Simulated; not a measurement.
Input (B3LYP-D3(BJ)/def2-TZVP):

Input:
```yaml
crystal:
  periodic: [false, false, false]
  atoms:
    - {symbol: C, position_ang: [1.46439389, -0.57045471, -0.38286569]}
    - {symbol: Si, position_ang: [0.04015109, 0.65953987, -0.11050645]}
    - {symbol: C, position_ang: [-1.53332309, -0.19027662, 0.53572156]}
    - {symbol: Cl, position_ang: [0.62950967, 2.07134460, 1.22883596]}
    - {symbol: Cl, position_ang: [-0.38197076, 1.58359559, -1.87188608]}
    - {symbol: H, position_ang: [1.18952996, -1.33977070, -1.09834356]}
    - {symbol: H, position_ang: [2.35087930, -0.07053705, -0.76418488]}
    - {symbol: H, position_ang: [1.74051964, -1.06449488, 0.54395792]}
    - {symbol: H, position_ang: [-2.33916680, 0.52539850, 0.67705309]}
    - {symbol: H, position_ang: [-1.88599316, -0.94702898, -0.15859127]}
    - {symbol: H, position_ang: [-1.35520116, -0.67504344, 1.49075570]}
basis:
  gaussian:
    orbitals: def2-TZVP
hamiltonian:
  xc: b3lyp
  dispersion: d3bj
relax: {f_tol: 0.002, max_steps: 150}
```

Output:

```
Functional definition: B3LYP
integrals: 0.16 GiB planned
1411 factors; their error is unknown
mean field: 1.39 GiB planned
mean field evaluation 1: about -35090.0964 eV, gradient 7.3e1 eV
mean field evaluation 2: about -35083.8044 eV, gradient 8.2e1 eV
mean field evaluation 4: about -35101.8983 eV, gradient 4.6e0 eV
mean field evaluation 8: about -35101.9416 eV, gradient 3.0e-2 eV
mean field evaluation 16: about -35102.0134 eV, gradient 5.8e-5 eV
mean field -35102.01344118 eV, -1289.9752009642 hartree, gradient 5.8e-5 eV, S^2 0.000000; 0 other end points of the search recorded, 0 dependent functions left out
the calculation of the forces begins
reference -35102.01374010 eV, -1289.9752119493 hartree; 33, 33 occupied and 176, 176 virtual orbitals, 1411 factors
relax step   1: F+E_penalty+E_count = -35102.56575980 eV  Δ(F+E_penalty+E_count) = +0.000e0 eV  max|allowed force component| = 1.639e0 eV/Å  Δτ_max = 0.0000 Å  (27 SCF iters, accepted)
these checks for a lower state are left out or cut short: starts, cluster_reference, orbital_swaps, neighbouring_geometries, increment
integrals: 0.16 GiB planned
1411 factors; their error is unknown
mean field: 1.38 GiB planned
mean field -35102.07446478 eV, -1289.9774435400 hartree, gradient 1.6e-5 eV, S^2 0.000000; 0 other end points of the search recorded, 0 dependent functions left out
the calculation of the forces begins
reference -35102.07476305 eV, -1289.9774545011 hartree; 33, 33 occupied and 176, 176 virtual orbitals, 1411 factors
relax step   2: F+E_penalty+E_count = -35102.62800335 eV  Δ(F+E_penalty+E_count) = -6.224e-2 eV  max|allowed force component| = 4.889e-1 eV/Å  Δτ_max = 0.0318 Å  (30 SCF iters, accepted)
these checks for a lower state are left out or cut short: starts, cluster_reference, orbital_swaps, neighbouring_geometries, increment
integrals: 0.16 GiB planned
1411 factors; their error is unknown
mean field: 1.38 GiB planned
mean field -35102.07860895 eV, -1289.9775958353 hartree, gradient 1.6e-5 eV, S^2 0.000000; 0 other end points of the search recorded, 0 dependent functions left out
the calculation of the forces begins
reference -35102.07890599 eV, -1289.9776067516 hartree; 33, 33 occupied and 176, 176 virtual orbitals, 1411 factors
relax step   3: F+E_penalty+E_count = -35102.63587723 eV  Δ(F+E_penalty+E_count) = -7.874e-3 eV  max|allowed force component| = 4.220e-2 eV/Å  Δτ_max = 0.0236 Å  (30 SCF iters, accepted)
these checks for a lower state are left out or cut short: starts, cluster_reference, orbital_swaps, neighbouring_geometries, increment
integrals: 0.16 GiB planned
1411 factors; their error is unknown
mean field: 1.38 GiB planned
mean field evaluation 32: about -35102.0048 eV, gradient 5.3e-1 eV
mean field -35102.07952366 eV, -1289.9776294506 hartree, gradient 1.6e-5 eV, S^2 0.000000; 0 other end points of the search recorded, 0 dependent functions left out
the calculation of the forces begins
reference -35102.07982077 eV, -1289.9776403689 hartree; 33, 33 occupied and 176, 176 virtual orbitals, 1411 factors
relax step   4: F+E_penalty+E_count = -35102.63633634 eV  Δ(F+E_penalty+E_count) = -4.591e-4 eV  max|allowed force component| = 9.326e-3 eV/Å  Δτ_max = 0.0082 Å  (29 SCF iters, accepted)
these checks for a lower state are left out or cut short: starts, cluster_reference, orbital_swaps, neighbouring_geometries, increment
integrals: 0.16 GiB planned
1411 factors; their error is unknown
mean field: 1.38 GiB planned
mean field -35102.07984762 eV, -1289.9776413557 hartree, gradient 1.6e-5 eV, S^2 0.000000; 0 other end points of the search recorded, 0 dependent functions left out
the calculation of the forces begins
reference -35102.08014472 eV, -1289.9776522740 hartree; 33, 33 occupied and 176, 176 virtual orbitals, 1411 factors
relax step   5: F+E_penalty+E_count = -35102.63634683 eV  Δ(F+E_penalty+E_count) = -1.049e-5 eV  max|allowed force component| = 1.985e-2 eV/Å  Δτ_max = 0.0040 Å  (31 SCF iters, accepted)
these checks for a lower state are left out or cut short: starts, cluster_reference, orbital_swaps, neighbouring_geometries, increment
integrals: 0.16 GiB planned
1411 factors; their error is unknown
mean field: 1.38 GiB planned
mean field -35102.07970994 eV, -1289.9776362962 hartree, gradient 1.6e-5 eV, S^2 0.000000; 0 other end points of the search recorded, 0 dependent functions left out
the calculation of the forces begins
reference -35102.08000704 eV, -1289.9776472142 hartree; 33, 33 occupied and 176, 176 virtual orbitals, 1411 factors
relax step   6: F+E_penalty+E_count = -35102.63637702 eV  Δ(F+E_penalty+E_count) = -3.020e-5 eV  max|allowed force component| = 1.383e-3 eV/Å  Δτ_max = 0.0021 Å  (31 SCF iters, accepted)
integrals: 0.16 GiB planned
1411 factors; their error is unknown
mean field: 1.38 GiB planned
mean field evaluation 64: about -35102.0797 eV, gradient 5.4e-2 eV
mean field -35102.07970994 eV, -1289.9776362962 hartree, gradient 2.8e-5 eV, S^2 0.000000; 1 other end points of the search recorded, 0 dependent functions left out
the calculation of the forces begins
reference -35102.08000704 eV, -1289.9776472142 hartree; 33, 33 occupied and 176, 176 virtual orbitals, 1411 factors
Total energy: -35102.63667412 eV, -1289.9981043522 hartree
Atom 0 at     1.444702    -0.564972    -0.376565 Å, force    -0.000515    -0.001315     0.000571 eV/Å
Atom 1 at     0.036078     0.610426    -0.103593 Å, force     0.000114     0.001204    -0.000099 eV/Å
Atom 2 at    -1.512697    -0.189652     0.530021 Å, force     0.000421    -0.001383     0.000335 eV/Å
Atom 3 at     0.634582     2.057461     1.249789 Å, force    -0.000247    -0.000471    -0.000725 eV/Å
Atom 4 at    -0.392579     1.556714    -1.893694 Å, force     0.000064    -0.000537     0.000497 eV/Å
Atom 5 at     1.164615    -1.327337    -1.106185 Å, force     0.000304     0.000263    -0.000367 eV/Å
Atom 6 at     2.321813    -0.035713    -0.749639 Å, force    -0.000140     0.001135     0.000064 eV/Å
Atom 7 at     1.711308    -1.058897     0.559888 Å, force     0.000319    -0.000174    -0.000086 eV/Å
Atom 8 at    -2.300714     0.551040     0.667964 Å, force     0.000392     0.001038    -0.000165 eV/Å
Atom 9 at    -1.865753    -0.942413    -0.177575 Å, force    -0.000361     0.000297    -0.000155 eV/Å
Atom 10 at    -1.322026    -0.674383     1.489535 Å, force    -0.000349    -0.000059     0.000130 eV/Å
Dipole moment:    -0.034474    -0.485726     0.088621 e Å
```
